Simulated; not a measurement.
Reactions of CH₅B₂F, SMILES `CBBF`.

Gas-phase electronic energies from the program, PBE0-D4/def2-TZVP geometries. CCSD(T)/CBS adds triple-zeta CCSD(T) − MP2 to the extrapolated MP2 energy (def2 sets, frozen cores). This one scheme is used for every species. Functionals use def2-TZVPP. For Ga outer-core shells are correlated without core-valence functions, which leaves a few kJ/mol of doubt a bond. Scalar relativity is left out up to krypton. Each species was taken in one conformer, which may not be the lowest. Close contacts that the SMILES don't draw, and that count in the energies: H···B 1.32 Å in `CB[BH][AlH][NH2]`.

| reaction | CCSD(T)/CBS(def2) (kcal/mol) |
| --- | --- |
| `CBBF` + `[NH2][AlH][GaH2]` → `CB[BH][AlH][NH2]` + `[F][GaH2]` | 0.7 |
| `CBBF` + `C#C` → `C#CBBC` + H–F | ? |
| `CBBF` + `C=N` → `C=NBF` + `BC` | ? |
| `CBBF` + CH₃OH → `CBBOC` + H–F | -1.6 |
| `CBBF` → `BCBF` | -11.7 |
| `CBBF` + `CC[SiH3]` → `CC([SiH3])BF` + `BC` | -10.5 |

(1) Fill in the missing values. (Best estimate.)

Largest T1 diagnostic: 0.014, for `[F][GaH2]`.

Answers

(1) The calculation gave: `CBBF` + `C#C` → `C#CBBC` + H–F: +16.0 kcal/mol; `CBBF` + `C=N` → `C=NBF` + `BC`: -26.6 kcal/mol.

Wall-clock times of runs on species here (2 to 13 atoms): PBE0-D4/def2-TZVPP single point (15 runs), 0.15 to 7.5 s each; PBE0-D4/def2-TZVP vibrational analysis (15 runs), 1.2 s to 7.4 min each. They ran on 2 to 4 threads of various AMD EPYC, Arm Neoverse and Intel Xeon processors (where recorded). Some hosts were shared with other jobs. The program was a development build.
